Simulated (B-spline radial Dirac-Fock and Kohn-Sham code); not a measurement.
In the model described below, an N2 (4p1/2) vacancy in Cm⁶⁺ in the configuration 1s2 2s2 2p6 3s2 3p6 3d10 4s2 4p6 4d10 4f14 5s2 5p6 5d10 5f4 6s2 6p6, inside a Watson sphere of charge -6 and radius 3 Å (a model of the Madelung potential; inside it an electron's potential energy is raised by 28.8 eV), lives for 0.071 fs, which corresponds to a natural width of 9.33 eV. Out of 1000 such holes, about 1.2 decay by emitting a photon, 939 by a Coster-Kronig transition that moves the hole within the N shell, and the rest by ordinary Auger emission. The strongest X-ray line is N2-N4 at 584.8 eV, with 74 % of the radiative rate. The strongest electron group is N2-N5N6 near 40 eV, with 9 % of the non-radiative rate. The Coster-Kronig yields by final subshell (the deeper hole where both stay in the shell) are N3 0.096, N4 0.378, N5 0.213, N6 0.127, N7 0.125. Independent-particle models tend to overestimate Coster-Kronig rates.

These are calculated numbers from a radial B-spline solver; the model is independent-particle rates on relativistic LDA orbitals of the hole state (multipoles up to L = 3, Coulomb Auger matrix elements, transition energies from Dirac-Fock).
